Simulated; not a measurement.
Reactions of CH7AlGe (`[CH3][AlH][GeH3]`).

Calculated with an electronic-structure code (gas phase, PBE0-D4/def2-TZVP geometries, no zero-point term in ΔE). CCSD(T)/CBS adds triple-zeta CCSD(T) − MP2 to the extrapolated MP2 energy (def2 sets, frozen cores). This one scheme is used for every species. Functionals use def2-TZVPP. Open shells (•) are unrestricted, without spin–orbit coupling. For Ge, Se outer-core shells are correlated without core-valence functions, which leaves a few kJ/mol of doubt a bond. Scalar relativity is left out up to krypton. Each species was taken in one conformer, which may not be the lowest.

```
                                                                       reaction  MP2/CBS(def2) (kJ/mol)  PBE-D4 (kJ/mol)  PBE0-D4 (kJ/mol)  CCSD(T)/CBS(def2) (kJ/mol)
                          `[CH3][AlH][GeH3]` + `FCS` → `[CH3][AlH][S]CF` + GeH₄                     -96              -83               -85                         -89
                      `[CH3][AlH][GeH3]` + acetylene → `C#[C][AlH][GeH3]` + CH₄                     -74              -69               -70                         -71
                        `[CH3][AlH][GeH3]` + H₂O → `[OH][GeH3]` + `[CH3][AlH2]`                      13               25                24                          17
                     `[CH3][AlH][GeH3]` + `[SiH3]`• → `[CH3][Al][GeH3]`• + SiH₄                     -42              -47               -45                         -41
`[CH3][AlH][GeH3]` + `[F][Al]([F])[SeH]` → `C[Se][Al]([F])[F]` + `[AlH2][GeH3]`                      58               55                56                          57
                         `[CH3][AlH][GeH3]` + `C=N` → `[CH3][AlH][CH]=N` + GeH₄                      34               42                42                          37
                         `[CH3][AlH][GeH3]` + `OCF` → `CC(O)F` + `[AlH2][GeH3]`                      23               23                21                          20
```

Largest T1 diagnostic: 0.015, for `[SiH3]`•.

Wall-clock times of runs on species here (3 to 11 atoms): PBE0-D4/def2-TZVPP single point (20 runs), 0.2 to 10 s each; PBE-D4/def2-TZVPP single point (20 runs), 0.25 to 11 s each; PBE0-D4/def2-TZVP relaxation (20 runs), 0.8 to 64 s each; CCSD(T)/def2-TZVPP single point (20 runs), 0.3 s to 2.5 min each; PBE0-D4/def2-TZVP vibrational analysis (19 runs), 0.8 s to 3.9 min each. They ran on 2 to 4 threads of various AMD EPYC, Arm Neoverse and Intel Xeon processors (where recorded). Some hosts were shared, and the program was a development build.
